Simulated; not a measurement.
Results of a calculation; reference values are marked as such.
Ionisation ladder of copper, from Cu VI to Cu XII. Each ion is in the ground configuration listed by NIST, and IE = E(next ion) - E(this ion). Code: a radial shooting solver on a logarithmic mesh with Libxc functionals. Model: scalar-relativistic Kohn-Sham, BLYP, spin-polarised, spherical densities, finite nucleus; open shells are filled with parallel spins first; Fermi nuclear charge, rms radius 3.8823 fm.

species  configuration  E (hartree)  IE, Delta-SCF (eV)  -e(HOMO) (eV)     HOMO  IE, NIST (eV)       kind  error (eV)
Cu VI         [Ar] 3d6  -1647.64172              104.46         92.015  3d down            103  semi-emp.        +1.5
Cu VII        [Ar] 3d5  -1643.80279              138.77         124.73    3d up            139  semi-emp.        -0.2
Cu VIII       [Ar] 3d4  -1638.70322              168.03         153.12    3d up            166     theory        +2.0
Cu IX         [Ar] 3d3  -1632.52821              198.96         183.25    3d up            198     theory        +1.0
Cu X          [Ar] 3d2  -1625.21638              231.46         214.98    3d up          232.2  semi-emp.        -0.7
Cu XI         [Ar] 3d1  -1616.71051              265.39         248.22    3d up          265.3       exp.        +0.1
Cu XII            [Ar]  -1606.95766              368.05         351.40       3p            367  semi-emp.        +1.0

Reference values: NIST Atomic Spectra Database (exp. = measured, semi-emp. = semi-empirical, theory = theoretical value adopted there). The ionisation energy per charge of the ion left behind rises most, in proportion, at Cu XII ([Ar]), from 24.126 to 30.671 eV. Against the entries that are not theoretical the mean signed error is +0.2 % and the largest +1.4 %. Open shells are spherical and high-spin; term and fine-structure splittings are not resolved.

Time and hardware: 8 timed runs behind this took 0.15 to 5.3 s of wall time each (median 0.18 s), on one thread (processor not recorded).
